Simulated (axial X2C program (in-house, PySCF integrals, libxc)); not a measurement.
# Photoelectron levels of FlS by EOM-IP-CCSD

Computed with an axial X2C code built on PySCF integrals: two-component X2C with atomic mean-field Coulomb and Gaunt terms, Gaussian nuclei, basis Fl dyall-cv3z, S dyall-av3z with contracted cores.

R = 2.419 Å (near the PBE0 minimum at charge 0 of the determinant lowest at the starting distance; the state shown can have its own minimum elsewhere).

Vertical ionisation energies of FlS to the states of FlS⁺:

| Ω of FlS⁺ | vertical IE (eV) | above lowest (cm⁻¹) | ionised spinor | one-hole weight |
| --- | --- | --- | --- | --- |
| 3/2 | 8.877 | 0 | 91% S pπ | 0.91 |
| 1/2 | 8.935 | 470 | 71% S pπ, 15% S pσ | 0.92 |
| 1/2 | 10.574 | 13690 | 37% Fl pπ, 26% Fl pσ, 24% S pσ | 0.95 |

Question: What is the splitting of the first π pair in the table, and is it regular or inverted?

Answer: E(3/2) − E(1/2) = 0 − 470 = -470 cm⁻¹ at EOM-IP-CCSD: inverted, Ω = 3/2 lower. Splittings at this level can be off by ten to twenty per cent.

This point took 20 s on 1 thread of Arm Neoverse V2 (shared host).

Reference electrons by ω block (each with its −ω partner): 1/2: 36, 3/2: 19, 5/2: 8, 7/2: 2. 20 electrons of FlS correlated (inner shells frozen), 88 natural virtual spinors (a truncated set); levels can be off by some tenths of an eV. Roots sought by Ω: (1/2: 4, 3/2: 3, 5/2: 1); the list ends where they run out and leaves out roots under 60 % one-particle weight. The solver can skip a root, and states that need a further excitation, which the method places far too high, are missing though they may lie low or lowest. T1 of the reference 0.024 (Lee–Taylor). Number of frozen shells: Fl 6 s, 5 p, 3 d, 2 f; S 2 s, 1 p.
